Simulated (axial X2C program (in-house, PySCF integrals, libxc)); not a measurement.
Curves of ClCmCl from open-shell CI on f7 s1

Calculated with an axial X2C code built on PySCF integrals: two-component X2C with atomic mean-field Coulomb and Gaunt terms, basis Cl dyall-av3z, Cm dyall-v3z (cores contracted in-house). Orbitals come from Hartree–Fock averaged over the configuration Cm f7 s1; CI then distributes these electrons over the f, s shells of Cm.

Scan along the symmetric stretch (R is each bond); masses Cl 34.969 u, Cm 247.070 u, Cl 34.969 u. Energies in cm⁻¹ from the lowest point; levels are followed by energy order within each Ω. Lowest level at 2.587 Å: 100% f7 s1.

```json
{"R (Å)": "2.406", "(1)Ω=4": "4525", "(1)Ω=3": "4546", "(1)Ω=2": "4562", "(1)Ω=1": "4572", "(1)Ω=0": "4576"}
{"R (Å)": "2.496", "(1)Ω=4": "1165", "(1)Ω=3": "1188", "(1)Ω=2": "1205", "(1)Ω=1": "1216", "(1)Ω=0": "1220"}
{"R (Å)": "2.587", "(1)Ω=4": "0", "(1)Ω=3": "23", "(1)Ω=2": "41", "(1)Ω=1": "51", "(1)Ω=0": "55"}
{"R (Å)": "2.690", "(1)Ω=4": "610", "(1)Ω=3": "633", "(1)Ω=2": "649", "(1)Ω=1": "660", "(1)Ω=0": "663"}
{"R (Å)": "2.794", "(1)Ω=4": "2655", "(1)Ω=3": "2677", "(1)Ω=2": "2692", "(1)Ω=1": "2702", "(1)Ω=0": "2705"}
{"R (Å)": "2.910", "(1)Ω=4": "6035", "(1)Ω=3": "6055", "(1)Ω=2": "6069", "(1)Ω=1": "6078", "(1)Ω=0": "6080"}
{"R (Å)": "3.053", "(1)Ω=4": "11133", "(1)Ω=3": "11150", "(1)Ω=2": "11162", "(1)Ω=1": "11170", "(1)Ω=0": "11172"}
```

Task: Fit the curves (1)Ω=4, (1)Ω=3, (1)Ω=2, (1)Ω=1, (1)Ω=0 near their minima.

Result: From the open-shell CI curves, Te from the lowest:

| level | Te (cm⁻¹) | Re (Å) | ωe (cm⁻¹) |
| --- | --- | --- | --- |
| (1)Ω=4 | 0 | 2.602 | 297.3 |
| (1)Ω=3 | 23 | 2.602 | 297.2 |
| (1)Ω=2 | 41 | 2.602 | 297.2 |
| (1)Ω=1 | 51 | 2.602 | 297.1 |
| (1)Ω=0 | 55 | 2.602 | 297.1 |

Without dynamic correlation distances can be off by several hundredths of an Å (long for ionic bonds, short for multiple bonds) and the wavenumbers are rough.

The 5 lowest curves are shown; the next is (2)Ω=3, from 6152 cm⁻¹.

Dynamic correlation is missing, so gaps between terms are too wide and other configurations may lie lower; the lowest level listed is that of this model, not necessarily the ground state. At most 4 roots were kept for each Ω > 0 (twice that for Ω = 0) within 2.2 eV of the lowest, so higher up levels can be missing between those listed; levels with Ω > 0 are doubly degenerate and listed once, Ω = 0 levels singly. The molecule was held linear; bending was not examined.

Run times: 9 timed runs behind this (inputs of 3 atoms) needed 5.8 s to 2.1 min of wall time each (median 9.8 s), on one thread of Arm Neoverse V2. The hosts were shared with other jobs, which can slow a run.
